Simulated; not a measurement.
The numbers below are computed, except where a source is named.
Q: Cf52+, 46 electrons, occupied as [Kr] 4d10 (the NIST ground configuration). Code: a radial shooting solver on a logarithmic mesh with Libxc functionals. Model: scalar-relativistic Kohn-Sham, exchange-only LDA, spin-polarised, spherical densities, point nucleus. Some entries of the table are withheld. Estimate them.

orbital  occ.  eigenvalue (eV)  r(max) (bohr)
1s          2        -138326.6       0.007190
2s          2        -28604.00        0.04364
2p          6        -23651.84        0.03808
3s          2        -9253.999         0.1238
3p          6        -7893.318         0.1282
3d         10        -6852.407            (1)
4s          2        -4073.921         0.2664
4p          6              (2)         0.2841
4d         10        -3180.901         0.2807
5s          0        -2262.696         0.4870
5p          0        -2051.410         0.5209

A: 
(1) 3d r(max) (bohr): 0.1050
(2) 4p eigenvalue (eV): -3590.582

The run behind this took 0.24 s on one thread (processor not recorded).
